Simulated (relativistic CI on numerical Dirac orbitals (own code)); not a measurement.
Sensitivity of the levels of Pa⁴⁸⁺ to α and to the nuclear radius

These numbers are calculated, not measured: Dirac-Coulomb-Breit CI, orbitals from a KLI potential per configuration, derivatives by finite differences, unscaled Slater integrals, QED left out (own radial code, finite nucleus).

Configurations in the expansion (outside the closed core [Ar] 3d10): 4s²4p⁶4d⁷, 4s²4p⁶4d⁶4f, 4s²4p⁵4d⁸, 4s²4p⁴4d⁹, 4s4p⁶4d⁸, 4p⁶4d⁹, 4s4p⁵4d⁹, 4s²4p⁶4d⁶5s. Levels of other configurations are missing.

With x = (α/α₀)² − 1 an excitation energy changes as ω = ω₀ + qx; K = 2q/ω₀ is the relative enhancement. Terms are leading LS components, so labels can repeat. The field-shift factor is F = δν/δ⟨r²⟩ for the transition from the lowest level.

Lowest level 4s²4p⁶4d⁷ ⁴F9/2.

| Level | ω₀ (cm⁻¹) | q (cm⁻¹) | F (GHz/fm²) |
| --- | --- | --- | --- |
| 4s²4p⁶4d⁷ ²P3/2 | 49513 | 2901 | -2.2 |
| 4s²4p⁶4d⁷ ²D5/2 | 82319 | 8500 | 0.586 |
| 4s²4p⁶4d⁷ ⁴F7/2 | 407630 | 438400 | 31 |
| 4s²4p⁶4d⁷ ⁴F9/2 | 439602 | 433300 | 31.2 |
| 4s²4p⁶4d⁷ ⁴P3/2 | 447455 | 440200 | 31 |
| 4s²4p⁶4d⁷ ⁴P5/2 | 458415 | 442900 | 31.4 |
| 4s²4p⁶4d⁷ ²P1/2 | 462125 | 439200 | 28.7 |
| 4s²4p⁶4d⁷ ²H11/2 | 479510 | 433400 | 32.5 |
| 4s²4p⁶4d⁷ ²F7/2 | 505468 | 440800 | 31.4 |
| 4s²4p⁶4d⁷ ²F5/2 | 519614 | 433900 | 31.3 |
| 4s²4p⁶4d⁷ ²D3/2 | 596431 | 440800 | 32.9 |
| 4s²4p⁶4d⁷ ⁴F5/2 | 846548 | 873400 | 61.4 |
| 4s²4p⁶4d⁷ ⁴P3/2 | 863121 | 877200 | 60.6 |

At this charge energies of transitions that change n are usually good to better than 1 %, and those within a shell (Δn = 0) to a few per cent.

Task: Which transition from the lowest level has the largest |K|?

Result: 4s²4p⁶4d⁷ ⁴F7/2 at 407630 cm⁻¹, K = 2.15.
